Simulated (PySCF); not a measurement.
Intended: C2H6N, doublet, at a GFN2-xTB geometry, HF/def2-SV(P) (PySCF).

Input for PySCF:
```python
from pyscf import gto, scf

mol = gto.Mole()
mol.atom = '''
C 
N  1 1.402384
C  2 1.402384 1 118.161112
H  1 1.100637 2 114.952113 3 1.876211
H  1 1.097193 4 109.425622 2 -122.657185
H  1 1.097879 5 105.352397 4 117.279905
H  3 1.100637 2 114.952113 1 -1.876212
H  3 1.097193 7 109.425621 2 122.657185
H  3 1.097879 8 105.352397 7 -117.279904
'''
mol.basis = 'def2-sv(p)'
mol.charge = 0
mol.verbose = 4
mol.build()

mf = scf.UHF(mol)
mf.kernel()
```

What the program printed (banner, timings and long lists left out):

```
Traceback (most recent call last):
  File "input.py", line 18, in <module>
  File "site-packages/pyscf/gto/mole.py", line 2604, in build
  File "site-packages/pyscf/gto/mole.py", line 2392, in nelec
RuntimeError: Electron number 25 and spin 0 are not consistent
Note mol.spin = 2S = Nalpha - Nbeta, not 2S+1
```

Problem. What went wrong, and how is it mended?

Solution. spin was left out for an open shell. The program stops before any SCF cycle: `RuntimeError: Electron number 25 and spin 0 are not consistent`. Mend: spin=1.
```diff
 mol.charge = 0
+mol.spin = 1
 mol.build()
```
The mended run converges to -133.50706 Eh.
